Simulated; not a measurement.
All-electron atom: the curium ion Cm+ in [Rn] 5f7 7s2.

Calculated with a radial shooting solver on a logarithmic mesh with Libxc functionals: Dirac Kohn-Sham, PBE, spin-unpolarised, spherical densities, point nucleus; open shells fill j = l - 1/2 first.

Energy parts (eV):
total: -853521.63
kinetic: 1074980.05
electron-nucleus: -2229629.43
Hartree: 315233.00
exchange-correlation: -14105.24

Orbitals (lengths in bohr, moments of r in powers of bohr; r(max) is where P^2 peaks):
orbital  occ.  eigenvalue (eV)    r(max)       <r^4>      <r^2>
1s1/2       2        -128649.7  0.007484   1.549e-07  0.0002309
2s1/2       2        -24429.05   0.04538  0.00002057   0.003379
2p1/2       2        -23577.73   0.03200  0.00001163   0.002308
2p3/2       4        -18833.11   0.04148  0.00002369   0.003469
3s1/2       2        -6257.868    0.1284   0.0007309    0.02191
3p1/2       2        -5872.865    0.1186   0.0006160    0.01961
3p3/2       4        -4767.244    0.1373    0.001033    0.02568
3d3/2       4        -4172.059    0.1053   0.0006462    0.01916
3d5/2       6        -3953.615    0.1102   0.0007470    0.02076
4s1/2       2        -1641.760    0.2853     0.01452     0.1007
4p1/2       2        -1466.499    0.2809     0.01464    0.09996
4p3/2       4        -1172.058    0.3167     0.02327     0.1265
4d3/2       4        -897.5560    0.3038     0.02380     0.1245
4d5/2       6        -844.2828    0.3139     0.02696     0.1327
4f5/2       6        -482.8746    0.2643     0.02669     0.1232
4f7/2       8        -468.4923    0.2686     0.02833     0.1271
5s1/2       2        -379.4489    0.5861      0.2481     0.4212
5p1/2       2        -309.3490    0.6006      0.2925     0.4534
5p3/2       4        -236.1068    0.6733      0.4697     0.5740
5d3/2       4        -134.1733    0.7193      0.7562     0.7091
5d5/2       6        -123.2576    0.7425      0.8699     0.7596
6s1/2       2         -63.3051     1.235       5.892      2.026
6p1/2       2         -42.5959     1.341       9.483      2.526
6p3/2       4         -30.6586     1.541       17.78      3.435
5f5/2       6         -14.8354    0.9117       6.978      1.793
5f7/2       1         -13.4442    0.9300       8.174      1.917
7s1/2       2         -10.4881     3.083       271.9      13.58
6d3/2       0          -9.0881     2.100       121.5      8.313
6d5/2       0          -8.3474     2.214       151.6      9.288
7p1/2       0          -6.7694     3.714       619.7      20.33
7p3/2       0          -5.5723     4.284        1045      26.58

The highest occupied level is 7s1/2 at -10.488 eV. The density falls to 0.001 e/bohr^3 at r = 4.81 bohr.

The calculation behind this took 0.24 s on one thread (processor not recorded).
